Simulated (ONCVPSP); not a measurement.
# What one change does to a pseudopotential (neptunium, ONCV)

ONCVPSP 4.0.1 input, shortened (lines: element, Z, core and valence counts, functional; n l f; lmax; l rc ep ncon nbas qcut; lloc lpopt rc5 dvloc0; l nproj debl; icmod fcfact rcfact), PBEsol, scalar-relativistic:

```
  Np 93.00   13    5  -116133      upf
    1    0    2.00
    2    0    2.00
    2    1    6.00
    3    0    2.00
    3    1    6.00
    3    2   10.00
    4    0    2.00
    4    1    6.00
    4    2   10.00
    4    3   14.00
    5    0    2.00
    5    1    6.00
    5    2   10.00
    5    3    4.00
    6    0    2.00
    6    1    6.00
    6    2    1.00
    7    0    1.00
    3
    0    2.00    0.00    3    8    5.70
    1    2.10    0.00    5   10    4.20
    2    4.00    0.00    4    8    4.30
    3    1.70    0.00    5    9    8.80
    3    5    1.70    0.00
    0    2    3.00
    1    1    2.20
    2    3    3.40
    3    0    2.60
    3    1.75    1.65
```

Change: core correction polynomial model core, fcfact 0.5.

Cutoffs: the cutoffs (Ha) at which the residual kinetic energy of the hardest occupied pseudo-wave falls to 1 and 0.1 mHa per electron; they do not see the model core or the augmentation charge, which bear on the density cutoff. Errors are all-electron minus pseudo energies relative to the spin-unpolarised reference configuration.

Q: What does the change do?

A: The potential gets neither clearly harder nor softer (37 Ha and 91 Ha → 37 Ha and 91 Ha); both files keep a bound ghost (p, s); of the 4 tests that both files solve, the error grows in 0 and shrinks in 2 by more than 15 % and 0.3 meV (median size 13.6 → 8.6 meV). A model core, the more so a compact one, raises the density cutoff, which this test does not measure.

```csv
quantity,base,changed
"cutoff, loose",37 Ha,37 Ha
"cutoff, tight",91 Ha,91 Ha
bound ghosts,"s, p","s, p"
GHOST(+) flags under 300 eV,d at 194.7 eV,d at 194.7 eV
"error for 5f4 6s2 6p6 6d1 7s2, meV [ΔE -6.86 eV]",-3.5,-3.2
"error for 5f4 6s2 6p6 6d1 7s0, meV [ΔE 12.24 eV]",-21,-20
"error for 5f4 6s2 6p6 6d0 7s0, meV [ΔE 30.55 eV]",-19,-11
"error for 5f4 6s2 6p6 6d0 7s2, meV [ΔE -1.44 eV]",-7.7,-5.7
s: phases at 2.03 bohr within 0.05 rad from the reference energy up to (Ha; the scan ends near 5),to the end of the scan,to the end of the scan
p: phases at 2.13 bohr within 0.05 rad from the reference energy up to (Ha; the scan ends near 5),to the end of the scan,to the end of the scan
d: phases at 4.07 bohr within 0.05 rad from the reference energy up to (Ha; the scan ends near 5),-0.1,-0.1
f: phases at 1.73 bohr within 0.05 rad from the reference energy up to (Ha; the scan ends near 5),1.4,1.4
"rms error of d²Exc/dni dnj with the model core, mHa",2.08,0.80
```

 A true bound ghost makes a file unfit for plane-wave use even where its test errors are small: the radial tests pick states by their node count and pass the ghost by.

The phases are scanned on a grid, which can step over a narrow ghost, so a range of agreement may be shorter than given.

Of two timed runs behind this, the shorter took 7.7 s of wall time and the longer 7.8 s, on one thread (processor not recorded).
